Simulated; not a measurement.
`CBC` + `CC=O` → `CBC(C)=O` + CH₄  (formal exchange of groups at a B–C bond)

Isolated molecules relaxed with PBE0-D4/def2-TZVP; ΔE leaves out vibrations. CBS: MP2 limit from def2 TZ/QZ plus the TZ coupled-cluster correction, frozen cores. This one scheme is used for every species. Each species was taken in one conformer, which may not be the lowest.

| species | SCS-MP2/def2-TZVPP energy (Eh) |
| --- | --- |
| `CBC` | -105.00967 |
| `CC=O` | -153.54342 |
| `CBC(C)=O` | -218.13194 |
| CH₄ | -40.42031 |

Work out ΔE.

ΔE = (-218.13194) + (-40.42031) − (-105.00967) − (-153.54342) = 0.00084 Eh = +2.2 kJ/mol. CCSD(T)/CBS gives -0.5 kJ/mol.

Largest T1 diagnostic among the species: 0.017.

From PBE to PBE0 (25 % exact exchange), in def2-TZVPP and without D4, ΔE moves by +7.9 kJ/mol. The D4 term adds −3.5 kJ/mol with B3LYP and −2.1 kJ/mol with PBE0; it sums over pairs of atoms, weighted by their polarisabilities, and B3LYP, whose exchange is more repulsive, gets the larger term. In def2-TZVPP, CCSD(T) changes the Hartree–Fock value by −12.3 kJ/mol (the triples alone add −3.8 kJ/mol) and MP2 changes it by −11.8 kJ/mol.

B3LYP here is the variant with VWN-RPA as its local correlation; programs differ in this.

Wall times of runs on species here (5 to 12 atoms): PBE0-D4/def2-TZVPP single point (4 runs), 0.25 to 3.9 s each; CCSD(T)/def2-TZVPP single point (4 runs), 0.55 s to 3.8 min each. They ran on 2 to 4 threads of Arm Neoverse N1 or Arm Neoverse V1 (where recorded). Some hosts were shared, and the program was a development build.
